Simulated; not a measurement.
Results of a calculation; reference values are marked as such.
Question: Level of theory: scalar-relativistic Kohn-Sham, LDA (Slater exchange, VWN5 correlation), spin-unpolarised, spherical densities, finite nucleus; Fermi nuclear charge, rms radius of each element as measured or else 0.836 A^(1/3) + 0.57 fm (a radial shooting solver on a logarithmic mesh with Libxc functionals). Response by self-consistent Sternheimer equations with the Hartree and adiabatic LDA kernel, the relativistic mass of each level held fixed and spin-orbit coupling left out. For heavy and open-shell atoms this level of theory can miss by tens of per cent. Rank Tl2+, Li, Np+, Rn, Rb+, Ho, Os+, Li+, Br (NIST ground configurations) by static dipole polarisability, largest first.

Answer: Li 146.2, Ho 139.8, Np+ 66.94, Rn 35.61, Os+ 27.03, Br 22.27, Tl2+ 11.57, Rb+ 9.458, Li+ 0.2149 bohr^3.

Time and hardware: 9 timed runs behind this needed 0.09 to 7.2 s of wall time each (median 1.4 s), on one thread (processor not recorded).
